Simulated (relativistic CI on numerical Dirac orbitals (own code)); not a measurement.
**No3+ (5f13) in a crystal field**

Calculated by Dirac-Coulomb-Breit CI, separate exchange-only KLI orbitals for each configuration, QED by a radiative potential, valence Slater integrals scaled by 0.75, one configuration in a parametric crystal field (own radial code).

Field parameters in Wybourne normalisation; cubic f-shell fields have B⁴₄ = √(5/14) B⁴₀ and B⁶₄ = −√(7/2) B⁶₀. The field is a parameter set, without covalency.

S is read from ⟨S²⟩ = S(S + 1).

Powder χT (cm³ K mol⁻¹) by Van Vleck's formula, with temperature-independent terms:

```csv
Field,2 K,5 K,10 K,20 K,50 K,100 K,200 K,300 K
"C2v, B20 = -1080, B22 = -500, B40 = -2110, B42 = -1120, B44 = -1660, B60 = -1160, B62 = -50, B64 = 1020, B66 = -520 cm⁻¹",1.01,1.03,1.06,1.12,1.3,1.58,1.93,2.13
"D3d, B20 = 40, B40 = 1520, B43 = -990, B60 = -1380, B63 = 680, B66 = -980 cm⁻¹",0.938,0.957,0.989,1.05,1.24,1.54,1.97,2.21
"D3h, B20 = 1890, B40 = -630, B60 = -1190, B66 = 1250 cm⁻¹",0.409,0.464,0.555,0.738,1.26,1.8,2.21,2.35
"D3h, B20 = -190, B40 = -850, B60 = -1490, B66 = 1980 cm⁻¹",0.61,0.636,0.68,0.768,1.02,1.36,1.84,2.12
"Oh, B40 = -780, B60 = 580 cm⁻¹",1.13,1.15,1.17,1.22,1.37,1.64,2.09,2.32
"Oh, B40 = 2680, B60 = 480 cm⁻¹",0.676,0.689,0.711,0.755,0.887,1.11,1.53,1.86
```

Task: For D3h, B20 = -190, B40 = -850, B60 = -1490, B66 = 1980 cm⁻¹: what effective moment follows at 300 K?

Result: μ_eff = √(8χT) = 4.12 μB. The LS value g√(J(J + 1)) of the free ion's 2F°_7/2 level is 4.54 μB.
